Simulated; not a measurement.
Isolated molecules relaxed with PBE0-D4/def2-TZVP; ΔE leaves out vibrations. CCSD(T)/CBS adds triple-zeta CCSD(T) − MP2 to the extrapolated MP2 energy (def2 sets, frozen cores). This one scheme is used for every species. DFT in def2-TZVPP. B3LYP here is the variant with VWN-RPA as its local correlation; programs differ in this. def2 core potentials past Kr. For Hf, Se outer-core shells are correlated without core-valence functions, which leaves a few kJ/mol of doubt a bond. Scalar relativity is left out up to krypton. One conformer a species, not always the lowest.

Consider the formal exchange of groups at the Hf–Se bond: `C[Se][Hf]([OH])([F])[F]` + acetylene → `C#[C][Hf]([OH])([F])[F]` + `C[SeH]`.

```csv
level,ΔE (kJ/mol),difference from CCSD(T)/CBS
PBE-D4,60.0,-1.9
r2SCAN-D4,60.2,-1.7
PBE0-D4,61.4,-0.5
B3LYP-D4,58.1,-3.8
ωB97X-V,56.5,-5.4
ωB97M-V,57.5,-4.4
B2PLYP,56.4,-5.5
PBE,57.1,-4.8
r2SCAN,59.4,-2.5
PBE0,58.7,-3.2
B3LYP,53.5,-8.4
HF/def2-TZVPP,49.9,-12.0
MP2/def2-TZVPP,61.1,-0.8
SCS-MP2/def2-TZVPP,55.1,-6.8
CCSD/def2-TZVPP,54.5,-7.4
CCSD(T)/def2-TZVPP,56.0,-5.9
HF/def2-QZVPP,49.6,-12.3
MP2/def2-QZVPP,64.4,2.5
SCS-MP2/def2-QZVPP,58.0,-3.9
HF/CBS(def2),49.6,-12.3
MP2/CBS(def2),67.0,5.1
CCSD/CBS(def2),60.5,-1.4
CCSD(T)/CBS,61.9,0
```

Largest T1 diagnostic among the species: 0.016.

The D4 term adds +4.6 kJ/mol with B3LYP and +2.7 kJ/mol with PBE0; it sums over pairs of atoms, weighted by their polarisabilities, and B3LYP, whose exchange is more repulsive, gets the larger term. In def2-TZVPP, CCSD(T) changes the Hartree–Fock value by +6.1 kJ/mol (the triples alone add +1.5 kJ/mol) and MP2 changes it by +11.2 kJ/mol.

CCSD(T)/CBS has its own doubt, a few kJ/mol and more with outer-core shells, so smaller differences from it don't rank the levels.

Wall-clock times of runs on species here (4 to 10 atoms): PBE0-D4/def2-TZVPP single point (4 runs), 0.4 to 2.8 s each on 2 to 4 threads, plus one NVIDIA H100 GPU for one of the runs; PBE0-D4/def2-TZVP vibrational analysis (3 runs), 6 s to 1.8 min each on 2 to 4 threads. They ran on AMD EPYC 7R13 or Arm Neoverse V2 (where recorded). Some hosts and some GPUs were shared with other jobs. The program was a development build.
